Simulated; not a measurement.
Gas-phase electronic energies from the program, PBE0-D4/def2-TZVP geometries. CCSD(T)/CBS adds triple-zeta CCSD(T) − MP2 to the extrapolated MP2 energy (def2 sets, frozen cores). This one scheme is used for every species. Functionals use def2-TZVPP. B3LYP here is the variant with VWN-RPA as its local correlation; programs differ in this. For Se outer-core shells are correlated without core-valence functions, which leaves a few kJ/mol of doubt a bond. Scalar relativity is left out up to krypton. One conformer a species, not always the lowest.

Consider the substitution at a C–Si bond: `CC([SiH3])=[Se]` + NH₃ → `CC(N)=[Se]` + SiH₄.

```csv
level,ΔE (kJ/mol),difference from CCSD(T)/CBS
LDA (SPW92),-53.4,-33.9
revPBE-D4,-37.5,-18.0
B3LYP-D4,-37.5,-18.0
CAM-B3LYP-D4,-42.9,-23.4
B2PLYP,-34.4,-14.9
r2SCAN0,-43.7,-24.2
BHLYP,-45.2,-25.7
RPA@PBE/def2-TZVPP,-25.8,-6.3
MP2/def2-QZVPP,-18.3,1.2
SCS-MP2/def2-QZVPP,-19.5,0.0
CCSD(T)/CBS,-19.5,0
```

Largest T1 diagnostic among the species: 0.016.

From BLYP to BHLYP (50 % exact exchange), in def2-TZVPP and without D4, ΔE moves by −4.6 kJ/mol. The D4 term adds +4.7 kJ/mol with B3LYP and +2.7 kJ/mol with PBE0; it sums over pairs of atoms, weighted by their polarisabilities, and B3LYP, whose exchange is more repulsive, gets the larger term. Leaving LDA and LC-ωPBE aside and taking each functional with its dispersion term where it has one, the values spread over 8.5 kJ/mol, from CAM-B3LYP-D4 to B2PLYP. LDA lies −12.6 kJ/mol from PBE without D4.

CCSD(T)/CBS has its own doubt, a few kJ/mol and more with outer-core shells, so smaller differences from it don't rank the levels.

Wall times of runs on species here (4 to 10 atoms): revPBE-D4/def2-TZVPP single point (4 runs), 0.56 to 2.8 s each on 2 to 4 threads; CAM-B3LYP-D4/def2-TZVPP single point (4 runs), 0.56 to 7 s each on 2 to 4 threads; MP2/def2-QZVPP single point (2 runs), 31 to 33 s each on 4 threads; CCSD(T)/def2-TZVPP single point (4 runs), 1 s to 2.8 min each on 2 to 4 threads. They ran on AMD EPYC 7R13 or Arm Neoverse V1 (where recorded). Some hosts were shared, and the program was a development build.
